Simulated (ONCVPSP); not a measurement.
# einsteinium (Es) ONCV: all-electron and pseudo phase curves

ONCVPSP 4.0.1 input, shortened (lines: element, Z, core and valence counts, functional; n l f; lmax; l rc ep ncon nbas qcut; lloc lpopt rc5 dvloc0; l nproj debl; icmod fcfact rcfact), PBE, scalar-relativistic:

```
  Es 99.00   14    3        4      upf
    1    0    2.00
    2    0    2.00
    2    1    6.00
    3    0    2.00
    3    1    6.00
    3    2   10.00
    4    0    2.00
    4    1    6.00
    4    2   10.00
    4    3   14.00
    5    0    2.00
    5    1    6.00
    5    2   10.00
    6    0    2.00
    5    3   11.00
    6    1    6.00
    7    0    2.00
    3
    0    3.30    0.00    4    7    2.00
    1    2.35    0.00    4    7    6.10
    2    3.45    0.02    4    7    2.80
    3    1.00    0.00    4    8    9.70
    4    3    0.65    0.00
    0    2    0.40
    1    2    2.00
    2    2    1.90
    3    2    3.80
    3    1.75    1.75
```

In the d channel the program set the typed energies aside and used -0.023, 1.877 Ha.

The phase is arctan(r·R′/R) of the radial function R(r), unwrapped; energies in Ha, scanned from -2 to 5 Ha. A pole is an energy at which the radial function vanishes at the test radius. The pseudo phase is shifted by a multiple of π to meet the all-electron one at the reference energy, and phase errors are pseudo minus all-electron; the curves can meet again beyond the range given. Levels narrower than the energy grid can be missing from the lists of poles.

```json
{"channel": "s", "radius (bohr)": "3.35", "reference energy (Ha)": "-0.15", "poles, all-electron": "0.56, 3.46", "poles, pseudo": "0.56, 0.95, 3.45", "unbroken range about the reference energy with phases within 0.05 rad": "below 0.9", "phase error 1 Ha above the reference energy (rad)": "-0.022"}
{"channel": "p", "radius (bohr)": "2.38", "reference energy (Ha)": "-0.90", "poles, all-electron": "-0.56, 4.20", "poles, pseudo": "-0.56, 4.05", "unbroken range about the reference energy with phases within 0.05 rad": "below 4.9", "phase error 1 Ha above the reference energy (rad)": "-0.000"}
{"channel": "d", "radius (bohr)": "3.50", "reference energy (Ha)": "-0.02", "poles, all-electron": "0.25, 2.15", "poles, pseudo": "0.25, 2.15", "unbroken range about the reference energy with phases within 0.05 rad": "below 0.8", "phase error 1 Ha above the reference energy (rad)": "+0.059"}
{"channel": "f", "radius (bohr)": "1.01", "reference energy (Ha)": "-0.17", "poles, all-electron": "4.74", "poles, pseudo": "4.74", "unbroken range about the reference energy with phases within 0.05 rad": "the whole range", "phase error 1 Ha above the reference energy (rad)": "-0.000"}
```

Note: ghosts flagged at negative energy: s at -1015.7 eV, s at -334.1 eV, p at -472.9 eV, d at -274.4 eV; GHOST(+) flagged for s at 25.7 eV, d at 138.0 eV. A true bound ghost makes a file unfit for plane-wave use.

Phases in the p channel:

```tsv
E (Ha)	all-electron	pseudo
-1.98	1.177	1.176
-1.80	1.108	1.107
-1.62	0.990	0.990
-1.44	0.745	0.744
-1.26	0.106	0.105
-1.08	-0.850	-0.850
-0.90	-1.292	-1.292
-0.72	-1.478	-1.478
-0.54	-1.581	-1.581
-0.36	-1.653	-1.653
-0.18	-1.712	-1.712
0.00	-1.767	-1.767
0.18	-1.825	-1.825
0.36	-1.892	-1.892
0.54	-1.978	-1.978
0.72	-2.100	-2.100
0.90	-2.289	-2.289
1.08	-2.607	-2.607
1.26	-3.103	-3.103
1.44	-3.630	-3.630
1.62	-3.988	-3.989
1.80	-4.199	-4.200
1.98	-4.328	-4.330
2.16	-4.414	-4.416
2.34	-4.475	-4.477
2.52	-4.521	-4.523
2.70	-4.557	-4.559
2.88	-4.586	-4.589
3.06	-4.610	-4.614
3.24	-4.631	-4.635
3.42	-4.649	-4.654
3.60	-4.666	-4.672
3.78	-4.681	-4.688
3.96	-4.695	-4.704
4.14	-4.708	-4.720
4.32	-4.721	-4.737
4.50	-4.733	-4.755
4.68	-4.746	-4.776
4.86	-4.759	-4.802
```

Cost: the ONCVPSP run behind this needed 6.8 s (wall time) on one thread (processor not recorded).
